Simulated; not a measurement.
Intended: CHO, doublet, at a GFN2-xTB geometry, SVWN5/6-31G* run with an electronic-structure code.

Here is a job for the program.
Input:
```yaml
crystal:
  periodic: [false, false, false]
  atoms:
    - {symbol: C, position_ang: [0.05077793, 0.58558918, 0.01134278]}
    - {symbol: O, position_ang: [0.06582174, -0.59411259, -0.01340927]}
    - {symbol: H, position_ang: [-0.83124157, 1.23936563, 0.03921745]}
basis:
  gaussian:
    orbitals: 6-31G*
hamiltonian:
  xc: {name: SVWN5}
magnetization: {spin_polarized: true, initial_magnetization: 3}
```

What the program printed (banner, timings and long lists left out):

```
Functional definition: SVWN5
342 factors; their error is unknown
mean field evaluation 1: about -3065.1684 eV, gradient 1.7e1 eV
mean field evaluation 2: about -3065.3004 eV, gradient 1.7e1 eV
mean field evaluation 4: about -3066.6519 eV, gradient 1.6e0 eV
mean field evaluation 8: about -3066.6444 eV, gradient 7.7e-3 eV
mean field evaluation 16: about -3066.6444 eV, gradient 2.9e-5 eV
mean field evaluation 32: about -3066.3403 eV, gradient 4.2e0 eV
mean field -3066.64436759 eV, -112.6971018627 hartree, gradient 5.8e-6 eV, S^2 3.752221; 4 other end points of the search recorded, 0 dependent functions left out
reference -3066.64438028 eV, -112.6971023291 hartree; 9, 6 occupied and 23, 26 virtual orbitals, 342 factors
Total energy: -3066.64438028 eV, -112.6971023291 hartree
```

**Question.** Why isn't this the intended calculation, and what should change?

**Answer.** 3 unpaired electrons were typed, another state of the same parity. The run ends without an error, but with the wrong result: -112.69710 Eh against -112.94485 Eh for the correct input (155.5 kcal/mol). Signs: <S^2> 3.75 in place of 0.75. Mend: 1.
```diff
   xc: {name: SVWN5}
-magnetization: {spin_polarized: true, initial_magnetization: 3}
+magnetization: {spin_polarized: true, initial_magnetization: 1}
```
